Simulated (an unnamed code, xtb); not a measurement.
Breaking the Be1–H2 bond in BeHI (SMILES [BeH][I]) (multiplicity 1 held, fragments rigid). Energies count from the point at 1.323 Å.
Geometry at that point (charge 0, multiplicity 1):
```xyz
3

Be     0.00000     0.00000    -1.96186
H      0.00000     0.00000    -3.28470
I      0.00000     0.00000     0.21004
```

R- and RO- levels are restricted; in cc, def2 and unpolarised 6-31G sets they are followed outwards from rest. U- levels take the lowest unrestricted solution at each point, which mixes spins at long bonds. Active spaces are followed from a long bond inwards. Levels need not reach the same state.

Correlated levels freeze the cores. Filled d and f shells under p-block atoms count as core.

Run with the unnamed code with Gaussian orbitals; xtb for the GFN methods. Each number belongs to the level named beside it. In def2 rows elements past Kr take small-core potentials, without spin–orbit coupling. The GFN methods have no spin term and hold the electronic entropy of 300 K.

| level | energy at R = 4.233 Å (kcal/mol) |
|---|---|
| GFN2-xTB | 118.45 |
| R-MP2/def2-SVPD | [?] |
| R-SCS-MP2/def2-SVPD | 119.35 |
| U-SCS-MP2/def2-SVPD | 90.60 |
| R-CCSD/def2-SVPD | 94.73 |
| U-CCSD/def2-SVPD | 91.39 |
| R-CCSDT/def2-SVPD | 91.10 |
| R-CCSDT(Q)/def2-SVPD | 90.82 |
| FIC-MRCISD+Q on CASSCF(2,2)/def2-SVPD | 91.04 |

Fill in the missing entries.


- R-MP2/def2-SVPD, energy at R = 4.233 Å (kcal/mol): 124.24

At this long bond R-CCSD (94.73 kcal/mol) ends too high beside FIC-MRCISD+Q (91.04), and R-MP2 and R-SCS-MP2 far more so: the excess is a failure of these methods on a closed-shell reference, not the bond's true energy.

Doubts at one or more of the structures used: a restricted determinant that unrestricted orbitals would lower (R-MP2/def2-SVPD, R-SCS-MP2/def2-SVPD, R-CCSD/def2-SVPD, R-CCSDT/def2-SVPD, R-CCSDT(Q)/def2-SVPD); a spin-contaminated determinant (U-SCS-MP2/def2-SVPD, U-CCSD/def2-SVPD); other coupled-cluster roots lie near (R-CCSD/def2-SVPD, R-CCSDT/def2-SVPD, R-CCSDT(Q)/def2-SVPD); T1 above 0.05 (R-CCSD/def2-SVPD, R-CCSDT/def2-SVPD, R-CCSDT(Q)/def2-SVPD).
